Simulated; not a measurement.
Geometry (Å), basis def2-TZVPD:
```xyz
4

Ge     0.22730    -0.19777    -0.01408
F      0.78367     1.44501     0.01263
F     -0.84717    -0.33100    -1.36934
F     -0.74468    -0.41085     1.40677
```

Output of a run of the program:

```
WARN dft: RAYON_NUM_THREADS=1 ignored (pool sized by the plan → 1); use --threads N
Functional definition: PBE0
integrals: 0.09 GiB planned
1017 factors; their error is unknown
mean field: 0.81 GiB planned
mean field evaluation 1: about -64661.8397 eV, gradient 2.0e1 eV
mean field evaluation 2: about -64661.9686 eV, gradient 2.1e1 eV
mean field evaluation 4: about -64662.3322 eV, gradient 8.4e-1 eV
mean field evaluation 8: about -64662.5851 eV, gradient 2.5e-2 eV
mean field -64662.58512548 eV, -2376.3061734869 hartree, gradient 6.9e-5 eV, S^2 0.000000; 0 other end points of the search recorded, 0 dependent functions left out
reference -64662.58515714 eV, -2376.3061746504 hartree; 30, 30 occupied and 144, 144 virtual orbitals, 1017 factors
Total energy: -64662.58515714 eV, -2376.3061746504 hartree
```

Problem. Write an input that produces this run.

Solution. Several could match; the one computed here: 
Input:
```yaml
crystal:
  periodic: [false, false, false]
  atoms:
    - {symbol: Ge, position_ang: [0.22730056, -0.19776560, -0.01407944]}
    - {symbol: F, position_ang: [0.78367187, 1.44501103, 0.01262969]}
    - {symbol: F, position_ang: [-0.84716950, -0.33099937, -1.36934336]}
    - {symbol: F, position_ang: [-0.74468214, -0.41084510, 1.40677390]}
basis:
  gaussian:
    orbitals: def2-TZVPD
hamiltonian:
  xc: {name: PBE0}
total_charge: -1
```
